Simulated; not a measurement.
Reactions of C$_{3}$H$_{11}$BSi (`B[SiH](C)CC`).

Computed with an electronic-structure code on PBE0-D4/def2-TZVP structures; ΔE is electronic, products minus reactants. CCSD(T)/CBS is the MP2 limit (def2-TZVPP, def2-QZVPP) plus CCSD(T) − MP2 in def2-TZVPP, frozen cores. This one scheme is used for every species, atoms too. For atomizations the MP2-based limit and the directly extrapolated one differ by several kJ/mol either way, and by 10 to 25 for some Ge, Se and Sn compounds, so smaller differences from it don't rank the levels. Functionals use def2-TZVPP. No spin–orbit coupling; open shells (•) take unrestricted orbitals. Spin–orbit coupling would lower the free atoms: a little for B, C, Si. Elements past krypton have def2 core potentials. Bonds to Ge, In, Zn are less sure, by a few kJ/mol each and by 10 to 20 or more in all where they break to atoms, as the def2 sets lack core-valence functions. Scalar relativity is left out up to krypton. One conformer a species, not always the lowest.

| reaction | PBE-D4 (kJ/mol) | B2PLYP (kJ/mol) | ωB97X-V (kJ/mol) | HF/CBS(def2) (kJ/mol) | CCSD(T)/CBS(def2) (kJ/mol) |
| --- | --- | --- | --- | --- | --- |
| `B[SiH](C)CC` + `CB(N)O` → `COB(C)N` + `B[SiH](C)C` | 43 | 41 | 41 | 35 | 46 |
| `B[SiH](C)CC` → B• + 3 C• + 11 H• + Si• | 5859 | 5752 | 5827 | 4495 | 5800 |
| `B[SiH](C)CC` + `FCC[SiH2]Cl` → `CC[SiH](C)F` + `BCC[SiH2]Cl` | -233 | -253 | -243 | -256 | -253 |
| `B[SiH](C)CC` → `B[SiH2]C` + ethylene | 144 | 124 | 146 | 101 | 136 |
| `B[SiH](C)CC` → `B[SiH](C)C` + `[CH2]` (triplet) | 431 | 413 | 435 | 276 | 425 |
| `B[SiH](C)CC` + `C[SiH](O)F` → `CC[SiH2]C` + `BC[SiH](O)F` | -43 | -48 | -45 | -47 | -45 |
| `B[SiH](C)CC` + `[OH][GeH2][F]` → `B[O][GeH2][F]` + `CC[SiH2]C` | -157 | -174 | -166 | -180 | -166 |
| `B[SiH](C)CC` + `[CH3][In]([OH])[Cl]` → `B[SiH2]C` + `CC[O][In]([CH3])[Cl]` | 63 | 61 | 60 | 52 | 66 |
| `B[SiH](C)CC` → `CBC[SiH2]C` | -112 | -114 | -109 | -108 | -111 |
| `B[SiH](C)CC` + `[F][Zn][Cl]` → `B[SiH](C)Cl` + `C[CH2][Zn][F]` | 12 | 20 | 28 | 58 | 32 |

Largest T1 diagnostic: 0.016, for `[F][Zn][Cl]`.

Wall times of runs on species here (3 to 16 atoms): PBE-D4/def2-TZVPP single point (21 runs), 0.5 to 7.5 s each on 2 to 4 threads, plus one NVIDIA H100 GPU for one of the runs; CCSD(T)/def2-QZVPP single point (4 runs), 3.1 to 39 s each on 2 threads, plus one NVIDIA H100 GPU for 3 of the runs; PBE0-D4/def2-TZVP relaxation (21 runs), 2.4 to 90 s each on 2 to 4 threads, plus one NVIDIA H100 GPU for 2 of the runs; PBE0-D4/def2-TZVP vibrational analysis (15 runs), 1.9 s to 8.7 min each on 2 to 4 threads. They ran on various AMD EPYC, Arm Neoverse and Intel Xeon processors (where recorded). Some hosts and some GPUs were shared, and the program was a development build.
